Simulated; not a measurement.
A set of 12 reactions (substitution), with CCSD(T)/CBS values in kJ/mol:

| reaction | ΔE |
| --- | --- |
| `[CH3][Ge]([CH3])([CH3])[CH3]` + `CB(O)S` → `COB(C)S` + `[CH3][GeH]([CH3])[CH3]` | 82.3 |
| `C[C]1=[CH][GeH2]1` + `[BH2][AlH][OH]` → `[BH2][AlH][O]C` + `[CH]1=[CH][GeH2]1` | 84.2 |
| `[BH2][AlH][O]C` + `O[Si]O` → `CO[Si]O` + `[BH2][AlH][OH]` | -7.0 |
| `CC(C)C(C)C(C)C` + HCl → `CC(C)C(C)Cl` + `CCC` | -0.5 |
| `SC1[SiH2]S1` + H–F → `FC1[SiH2]S1` + H₂S | 56.3 |
| `C=CCCC` + `C=CCO` → `C=CCOC=C` + `CCC` | 17.4 |
| `CCCOC(=O)CCCl` + `CCCCO` → `CCCCOC(=O)CCCl` + `CCCO` | 0.5 |
| `C#CC(C)F` + `OCO` → `CC(F)OCO` + `C#C` | 3.4 |
| `CC(C)(C)C(=O)CC(=O)C(C)(C)C` + `N[Si](F)(F)F` → `CC(C)(C)N[Si](F)(F)F` + `CC(C)(C)C(=O)CC=O` | 44.5 |
| `C#CO[CH2][AlH][CH3]` + H–F → `[CH3][AlH][CH2]F` + `C#CO` | 58.3 |
| `[AlH2][NH]CS` + `O=CO` → `O=COCS` + `[NH2][AlH2]` | 10.1 |
| `BCCB` + NH₃ → `BCCN` + BH₃ | 95.4 |

Computed with an electronic-structure code on PBE0-D4/def2-TZVP structures; ΔE is electronic, products minus reactants. CCSD(T)/CBS adds triple-zeta CCSD(T) − MP2 to the extrapolated MP2 energy (def2 sets, frozen cores). This one scheme is used for every species. Functionals use def2-TZVPP. B3LYP here is the variant with VWN-RPA as its local correlation; programs differ in this. For Ge outer-core shells are correlated without core-valence functions, which leaves a few kJ/mol of doubt a bond. Scalar relativity is left out up to krypton. One conformer a species, not always the lowest.

Give the mean, mean absolute and largest difference (level minus CCSD(T)/CBS, kJ/mol) for: PBE-D4, PBE0-D4, B2PLYP, r2SCAN, PBE0, B3LYP, MP2/def2-TZVPP, CCSD/def2-TZVPP, CCSD(T)/def2-TZVPP, HF/def2-QZVPP, MP2/def2-QZVPP, SCS-MP2/def2-QZVPP, MP2/CBS(def2), CCSD/CBS(def2). (An estimate is asked.)

The calculation gave: 
```json
{"level": "PBE-D4", "mean": "-1.3", "mean absolute": "7.0", "largest": "20.5"}
{"level": "PBE0-D4", "mean": "-0.6", "mean absolute": "4.6", "largest": "11.9"}
{"level": "B2PLYP", "mean": "-6.2", "mean absolute": "6.9", "largest": "-16.2"}
{"level": "r2SCAN", "mean": "-3.6", "mean absolute": "6.2", "largest": "-19.4"}
{"level": "PBE0", "mean": "-3.2", "mean absolute": "7.3", "largest": "-15.5"}
{"level": "B3LYP", "mean": "-11.2", "mean absolute": "12.7", "largest": "-30.5"}
{"level": "MP2/def2-TZVPP", "mean": "4.9", "mean absolute": "5.3", "largest": "10.6"}
{"level": "CCSD/def2-TZVPP", "mean": "-3.3", "mean absolute": "3.8", "largest": "-14.2"}
{"level": "CCSD(T)/def2-TZVPP", "mean": "-1.0", "mean absolute": "1.9", "largest": "-6.5"}
{"level": "HF/def2-QZVPP", "mean": "-18.0", "mean absolute": "19.3", "largest": "-69.4"}
{"level": "MP2/def2-QZVPP", "mean": "5.5", "mean absolute": "5.7", "largest": "14.0"}
{"level": "SCS-MP2/def2-QZVPP", "mean": "-0.7", "mean absolute": "2.3", "largest": "-8.7"}
{"level": "MP2/CBS(def2)", "mean": "5.9", "mean absolute": "6.2", "largest": "16.7"}
{"level": "CCSD/CBS(def2)", "mean": "-2.3", "mean absolute": "2.8", "largest": "-10.6"}
```

The largest T1 diagnostic in the set is 0.016, for `O=CO` (customary mark 0.02).

CCSD(T)/CBS is a level of theory with its own doubt, and the functionals carry their triple-zeta basis error, so these figures describe this set and don't rank the functionals.

Wall times of runs on species here (2 to 33 atoms): PBE0-D4/def2-TZVPP single point (44 runs), 0.15 to 15 s each on 2 to 11 threads, plus one NVIDIA H100 GPU for 9 of the runs; PBE-D4/def2-TZVPP single point (44 runs), 0.2 to 17 s each on 2 to 11 threads, plus one NVIDIA H100 GPU for 9 of the runs; CCSD(T)/def2-QZVPP single point (12 runs), 0.75 s to 8 min each on 2 to 4 threads, plus one NVIDIA H100 GPU for 2 of the runs; MP2/def2-QZVPP single point (32 runs), 4.5 to 40 s each on 2 to 11 threads, plus one NVIDIA H100 GPU for 10 of the runs; CCSD(T)/def2-TZVPP single point (44 runs), 0.25 s to 17 min each on 2 to 11 threads, plus one NVIDIA H100 GPU for 11 of the runs; PBE0-D4/def2-TZVP vibrational analysis (31 runs), 1.2 s to 3.7 min each on 2 to 4 threads. They ran on various AMD EPYC, Arm Neoverse and Intel Xeon processors (where recorded). Some hosts and some GPUs were shared, and the program was a development build.
